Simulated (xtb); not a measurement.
Cl3In (SMILES [Cl][In]([Cl])[Cl]), singlet, at a GFN2-xTB geometry (such geometries of metal compounds can be far from the true shape).

xtb was given this input:
```
$ xtb mol.xyz --gfn 1 --ohess --json

# file mol.xyz
4

In    -0.00000000    -0.00000000     0.00000000
Cl     2.24449596    -0.20389963    -0.44000345
Cl    -0.90325628    -1.01151285     1.85308124
Cl    -1.34123968     1.21541248    -1.41307779
```

Task: Estimate the total energy at the end of the optimisation that GFN1-xTB run with xtb returns for this input.

Result: -14.403014 Ha

Task: Give the harmonic frequencies (imaginary ones negative) at the level GFN1-xTB.

Result: 46, 76, 76, 307, 379, 379 cm⁻¹
